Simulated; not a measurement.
A nudged elastic band was laid between two geometries of C2H10ClNSi2 (16 atoms, charge 0, multiplicity 1).

The calculation used RKS PBE0-D4/6-31G* in the program.

```yaml
movable_images: 5
climbing_image: yes
spring: 5.0 eV/Å²
optimiser: quadratic models (default)
start_path: IDPP
force_threshold: 0.05 eV/Å
iteration_limit: 38
end_points: relaxed
```

Initial state:

```xyz
16
Properties=species:S:1:pos:R:3
C -0.338 -1.210 1.481
Si 0.024 -0.438 -0.184
Si 2.275 -0.581 -0.811
Cl -1.077 -1.490 -1.631
C -0.612 1.342 -0.248
N -2.040 1.349 0.051
H -0.151 -2.288 1.479
H -1.387 -1.027 1.735
H 0.288 -0.752 2.256
H 2.730 -2.000 -0.825
H 3.122 0.173 0.160
H 2.486 0.005 -2.166
H -0.320 1.824 -1.198
H -0.084 1.884 0.550
H -2.548 0.884 -0.696
H -2.390 2.302 0.090
```

Final state:

```xyz
16
Properties=species:S:1:pos:R:3
C -0.408 -1.062 1.469
Si 0.021 -0.369 -0.224
Si 2.280 -0.673 -0.756
Cl -1.108 -1.454 -1.621
C -0.566 1.432 -0.381
N -2.000 1.640 -0.179
H -0.187 -2.132 1.524
H -1.473 -0.929 1.689
H 0.171 -0.555 2.250
H 2.658 -2.114 -0.697
H 3.130 0.074 0.219
H 2.571 -0.153 -2.122
H -0.294 1.822 -1.369
H -0.016 2.052 0.341
H -2.526 1.078 -0.845
H -2.277 1.320 0.745
```

(1) What changes between the two ends?

(2) Give the energies along the band, and the barrier.

(3) What is the geometry of the highest image?

(4) What are the harmonic wavenumbers there?

Answers

(1) No bond is made or broken. The height of N6 over the plane of its neighbours goes from -0.39 to 0.39 Å.

(2) It converged. The highest image is number 3 of 0 to 6, 22.5 kJ/mol above the first end and 21.5 kJ/mol above the last; the last end lies 1.0 kJ/mol above the first. A vibrational analysis at the climbing image gives one clearly imaginary mode, 695i cm⁻¹: a first-order saddle point.

```json
{"image": "0", "path coordinate (Å)": "0.00", "energy (kJ/mol)": "0.0", "height of N6 over the plane of its neighbours (Å)": "-0.39"}
{"image": "1", "path coordinate (Å)": "0.31", "energy (kJ/mol)": "1.0", "height of N6 over the plane of its neighbours (Å)": "-0.38"}
{"image": "2", "path coordinate (Å)": "0.61", "energy (kJ/mol)": "7.3", "height of N6 over the plane of its neighbours (Å)": "-0.29"}
{"image": "3", "path coordinate (Å)": "0.92", "energy (kJ/mol)": "22.5", "height of N6 over the plane of its neighbours (Å)": "0.01"}
{"image": "4", "path coordinate (Å)": "1.22", "energy (kJ/mol)": "8.2", "height of N6 over the plane of its neighbours (Å)": "0.31"}
{"image": "5", "path coordinate (Å)": "1.53", "energy (kJ/mol)": "2.4", "height of N6 over the plane of its neighbours (Å)": "0.38"}
{"image": "6", "path coordinate (Å)": "1.83", "energy (kJ/mol)": "1.0", "height of N6 over the plane of its neighbours (Å)": "0.39"}
```

(3) 
```xyz
16
Properties=species:S:1:pos:R:3
C -0.394 -1.089 1.480
Si 0.043 -0.407 -0.210
Si 2.306 -0.680 -0.750
Cl -1.048 -1.509 -1.627
C -0.575 1.384 -0.375
N -1.997 1.442 -0.197
H -0.244 -2.171 1.528
H -1.445 -0.870 1.693
H 0.223 -0.621 2.257
H 2.708 -2.115 -0.692
H 3.158 0.079 0.215
H 2.585 -0.161 -2.120
H -0.234 1.836 -1.322
H -0.093 1.967 0.421
H -2.606 0.921 -0.801
H -2.409 1.972 0.546
```

(4) 695i, 83, 93, 95, 117, 150, 167, 190, 196, 247, 297, 432, 492, 507, 519, 671, 689, 787, 815, 841, 884, 938, 939, 1035, 1158, 1305, 1316, 1328, 1477, 1483, 1487, 1659, 2231, 2250, 2258, 3001, 3072, 3096, 3160, 3177, 3695, 3823 cm⁻¹.

Time of the run: 3.2 min on 2 threads of Intel(R) Xeon(R) Platinum 8259CL CPU @ 2.50GHz (Skylake/Cascade Lake), on a shared host, peak memory 0.37 GiB.
